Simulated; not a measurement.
All-electron atom: Ra in [Rn] 7s1 7p1 (not the ground configuration). Calculated with a radial shooting solver on a logarithmic mesh with Libxc functionals: Dirac Kohn-Sham, LDA (Slater exchange, Perdew-Wang correlation), spin-unpolarised, spherical densities, finite nucleus; open shells fill j = l - 1/2 first; Fermi nuclear charge, rms radius 5.7211 fm.

Spin-orbit splittings of the eigenvalues, e(l+1/2) - e(l-1/2), with zeta = 2 splitting/(2l+1) and mean radii in bohr:

shell  occ.  splitting (eV)  zeta (eV)  <r> j=l-1/2  <r> j=l+1/2
2p        6            3072       2048      0.04923      0.05891
3p        6           699.1      466.0       0.1481       0.1656
3d       10           145.1      58.04       0.1432       0.1484
4p        6           178.2      118.8       0.3431       0.3789
4d       10           33.12      13.25       0.3781       0.3891
4f       14           8.236      2.353       0.3851       0.3907
5p        6           39.38      26.25       0.7675       0.8495
5d       10           5.580      2.232       0.9794        1.011
6p        6           5.729      3.819        1.910        2.169
6d        0          0.2720     0.1088        3.881        4.112
7p        1          0.4375     0.2917        6.012        6.797

The calculation behind this took 0.27 s on one thread (processor not recorded).
